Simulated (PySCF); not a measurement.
An equivalent PySCF input for Rn²⁺ (radon, charge +2), [Xe] 4f14 5d10 6s2 6p4, high-spin 3P determinant, with the spin-free X2C one-electron Hamiltonian (Gaussian nucleus):

```python
from pyscf import gto, scf, dft, mp, cc
import basis_set_exchange as bse
mol = gto.M(atom="Rn 0 0 0", charge=2, spin=2, symmetry="D2h",
            basis=gto.basis.parse(bse.get_basis("ANO-RCC-VTZP", elements=["Rn"], fmt="nwchem")),
            nucmod="G")
mf = dft.UKS(mol, xc="PBEsol").sfx2c1e()
mf.irrep_nelec = {'Ag': (12, 12), 'B1g': (3, 3), 'B2g': (3, 3), 'B3g': (3, 3), 'Au': (1, 1), 'B1u': (7, 6), 'B2u': (7, 7), 'B3u': (7, 6)}
mf.kernel()
```

It reaches the same state as the run whose output follows, with an energy that differs only through the grid. The run itself started from symmetry-adapted Hartree-Fock orbitals and held the occupation by maximum overlap, on a logarithmic radial grid, so the iterations belong to that start.

```
SCF conv_tol = 1e-09
number electrons alpha = 43  beta = 41
XC functionals = PBEsol
    J. P. Perdew, A. Ruzsinszky, G. I. Csonka, O. A. Vydrov, G. E. Scuseria, L. A. Constantin, X. Zhou, and K. Burke.,  Phys. Rev. Lett. 100, 136406 (2008)
    J. P. Perdew, A. Ruzsinszky, G. I. Csonka, O. A. Vydrov, G. E. Scuseria, L. A. Constantin, X. Zhou, and K. Burke.,  Phys. Rev. Lett. 100, 136406 (2008)
cycle= 1 E= -23553.9065369886  delta_E= -0.0204  |g|= 0.122  |ddm|= 0.129
cycle= 2 E= -23553.9073558785  delta_E= -0.000819  |g|= 0.0603  |ddm|= 0.0293
cycle= 3 E= -23553.9076073349  delta_E= -0.000251  |g|= 0.0106  |ddm|= 0.00991
cycle= 4 E= -23553.907623669  delta_E= -1.63e-05  |g|= 0.000249  |ddm|= 0.0031
cycle= 5 E= -23553.9076236887  delta_E= -1.97e-08  |g|= 3.76e-05  |ddm|= 0.00016
cycle= 6 E= -23553.9076236892  delta_E= -4.66e-10  |g|= 5.78e-06  |ddm|= 2.79e-05
converged SCF energy = -23553.9076236892  <S^2> = 2.002121  2S+1 = 3.0014136
```

Spin-orbit coupling is strong in this species (close to jj coupling), so the high-spin LS determinant is a model state, not a physical level.
